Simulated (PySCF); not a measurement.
## Computed vibrations of [Yb(NCS)2]+

[Yb(NCS)2]+ (singlet in the valence; each metal's 4f electrons, 13 of them, lie in its core potential, out of spins and levels). PySCF 2.14.0, RKS PBE0, Yb lcecp-1-SVP with ECP59, N def2-SVP, C def2-SVP, S def2-SVP; non-relativistic Hamiltonian with scalar-relativistic core potentials where named; density fitting; no spin-orbit coupling. Central differences of gradients.

```xyz
7

Yb    0.0000    0.0000   -0.9021
N     1.7013    0.0000    0.2086
C     2.6341    0.0000    0.9977
S     3.8304    0.0000    1.9879
N    -1.7013    0.0000    0.2086
C    -2.6341    0.0000    0.9977
S    -3.8304    0.0000    1.9879
```

Run from Python with OMP_NUM_THREADS=2. Where DIIS fails, smearing, a level shift and second-order steps follow.
It took 110 s on 2 threads of INTEL(R) XEON(R) PLATINUM 8581C CPU @ 2.10GHz (Emerald Rapids) (shared host).

Problem. What are the harmonic wavenumbers and infrared intensities?

Solution. Modes are labelled in C2v; negative numbers are unstable modes, those under 60 cm⁻¹ near the noise; a finer grid moves soft modes by up to 10 cm⁻¹.
| cm⁻¹ | km/mol | symmetry |
| --- | --- | --- |
| 27 | 0.2 | a1 |
| 105 | 5.5 | b2 |
| 110 | 0.0 | a2 |
| 128 | 38.6 | b1 |
| 167 | 20.4 | a1 |
| 326 | 20.7 | a1 |
| 332 | 177.9 | b2 |
| 529 | 13.2 | b2 |
| 533 | 17.2 | a1 |
| 535 | 0.0 | a2 |
| 539 | 25.2 | b1 |
| 1052 | 130.9 | b2 |
| 1059 | 11.1 | a1 |
| 2007 | 3516.8 | b2 |
| 2060 | 935.6 | a1 |

Problem. Is this a minimum?

Solution. Yes, within the noise of the softest modes. Ideal gas at 298.15 K and 1 bar: S = 410.0 J/(mol K), Cp = 109.7 J/(mol K), H − H(0 K) = 23.7 kJ/mol (rigid rotor, harmonic modes, spin degeneracy alone, that of the 4f electrons in the core included; the modes under 60 cm⁻¹ make these uncertain).

An lcecp potential fixes the number of 4f electrons, so in runs with it no electron can move into or out of that shell.
